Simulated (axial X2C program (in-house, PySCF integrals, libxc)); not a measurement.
# Spin–orbit effects down a group: molecules with Ge (ions), HF

Calculated with an in-house all-electron X2C program for linear molecules (integrals from PySCF), spin-free (one-electron X2C) or two-component (2c: spin–orbit coupling with atomic mean-field Coulomb and Gaunt terms, which also bring small scalar terms), in Dyall basis sets with cores contracted in-house; open shells are unrestricted.

Basis sets: At dyall-cv3z, Br dyall-cv3z, Cl dyall-av3z, F dyall-av3z, Ge dyall-cv3z, I dyall-cv3z.

```
molecule  spin-free state  Re (Å)  ωe (cm⁻¹)  De (eV)  2c state  Re 2c (Å)  ωe 2c (cm⁻¹)  De 2c (eV)
    GeF⁺   M_S = 0, Λ = 0   1.647      863.0     3.70     Ω = 0      1.647         862.6         n/a
   GeCl⁺   M_S = 0, Λ = 0   2.054      519.1     3.08     Ω = 0      2.055         518.8         n/a
   GeBr⁺   M_S = 0, Λ = 0   2.195      378.1     2.73     Ω = 0      2.196         377.3         n/a
    GeI⁺                ?       ?          ?        ?         ?          ?             ?           ?
   GeAt⁺   M_S = 0, Λ = 0   2.484      272.2     2.15     Ω = 0      2.513         255.2         n/a
```

(1) Estimate the 2c Re and ωe of GeI⁺ as the mean of its neighbours in the table.

Fragments in 2c: Ge+ + F, Ge+ + Cl, Br + Ge+, I + Ge+, At + Ge+. Each entry is the lowest single determinant of a limited PBE0 search at one distance. De goes to single-determinant-based atoms at the same level (for ions the charge split of lowest energy) and is withheld (n/a) where an atom does not fit its ground term or J level. Main or longest-lived isotopes.

Results:

(1) Re ≈ 2.354 Å, ωe ≈ 316.2 cm⁻¹. The HF runs give the row below, so the estimate misses by -0.053 Å and 11.4 cm⁻¹.

```csv
molecule,spin-free state,Re (Å),ωe (cm⁻¹),De (eV),2c state,Re 2c (Å),ωe 2c (cm⁻¹),De 2c (eV)
GeI⁺,"M_S = 0, Λ = 0",2.403,307.8,2.32,Ω = 0,2.407,304.9,n/a
```

Cost: 10 timed runs behind this (inputs of 2 atoms) took 1 to 8.8 s of wall time each (median 2.4 s), on one thread of Arm Neoverse V1 or Intel Xeon at 2.3 GHz (where recorded). Some hosts were shared with other jobs.
